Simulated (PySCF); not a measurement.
# Substituent effects on chemical shifts

Parent skeleton `[CH3:1][C:2](=[O:3])[O:4][SiH3:5]`; one hydrogen on atom 1 is replaced by X. Hydrogens on one atom are averaged.

PySCF 2.14.0 with density-fitted response routines calculation with geometry: GFN2-xTB and σ from GIAO-PBE0/pcSseg-1; no solvent model, fast rotation and ring inversion assumed for equivalent nuclei, non-relativistic Hamiltonian, single conformer.

Shifts are taken against calculated references (same method and geometry level): ¹³C and ²⁹Si and ¹H vs TMS; ¹⁷O vs H2O.

Parent (X = H): C1 24.1, C2 176.8, O3 469.0, O4 185.3, Si5 -40.7, H(C1) 2.16, H(Si5) 4.79 ppm. Effects are Δδ = δ(X) − δ(H), positive for deshielding.

Q: Order these by the shift of Si5, most shielded first.
A. X = CCl3
B. X = CN
C. X = tBu

A: C (-1.9 ppm), A (+2.6 ppm), B (+5.7 ppm).

Q: Order these by the shift of C1, most shielded first.
A. X = CN
B. X = CCl3
C. X = iPr
D. X = CF3
E. X = SOCH3
F. X = allyl

A: A (+3.1 ppm), F (+16.3 ppm), D (+21.5 ppm), C (+23.2 ppm), B (+39.5 ppm), E (+45.6 ppm).

Q: Order these by the shift of O4, most shielded first.
A. X = allyl
B. X = iPr
C. X = nPr
D. X = SOCH3
E. X = tBu

A: C (-2.7 ppm), B (+3.9 ppm), D (+8.1 ppm), A (+10.4 ppm), E (+12.8 ppm).

Unscaled 17O shifts of doubly bonded oxygen tend to come out too high, by tens of ppm or more. Experimental scales use liquid or dissolved standards, which lie at an offset from isolated H2O (liquid H2O: subtract about 36 ppm).

Run times: 10 timed runs behind this (PBE0/pcSseg-1 NMR shielding; inputs of 11 to 23 atoms) took 10 to 89 s of wall time each (median 56 s), on one thread of various Arm Neoverse and Intel Xeon processors (where recorded). Some hosts were shared, so the times are rough.
